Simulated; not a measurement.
Program: an electronic-structure code.

input.yaml

```yaml
crystal:
  periodic: [false, false, false]
  atoms:
    - { symbol: Al, position_ang: [0.031309, 0.0, -0.01807] }
    - { symbol: F, position_ang: [0.017195, 0.0, 1.628255] }
    - { symbol: Cl, position_ang: [1.820699, 0.0, -1.051169] }
    - { symbol: F, position_ang: [-1.401503, 0.0, -0.829016] }
basis:
  gaussian: { orbitals: def2-SVP }
hamiltonian:
  xc: pbe0
  dispersion: d4
md:
  timestep: 2.0
  n_steps: 25
  ensemble: nve
  temperature: 1500.0
  initial_velocities: maxwell_boltzmann
  seed: 978050
  temperature_schedule: [{ n_steps: 10, end_temperature: 100.0 }]
```

Command:

```bash
$ dft run input.yaml --threads 1 --pin off --max-ram 2048MiB --backend cpu --events-out ev --progress --plain --runs-dir out
```

**Question.** What happens when this is run?

**Answer.** The input was rejected before any iteration.

```
Error: invalid value for `md.temperature_schedule`: only applies to ensemble: nvt_langevin, nvt_nose_hoover or npt_langevin, whose set-point it moves — drop it or switch ensemble
```

The PBE0-D4/def2-SVP dynamics run behind this (4 atoms in its input) lasted 0.03 s of wall time on one thread of Arm Neoverse V1. The host was shared, and the program was a development build.
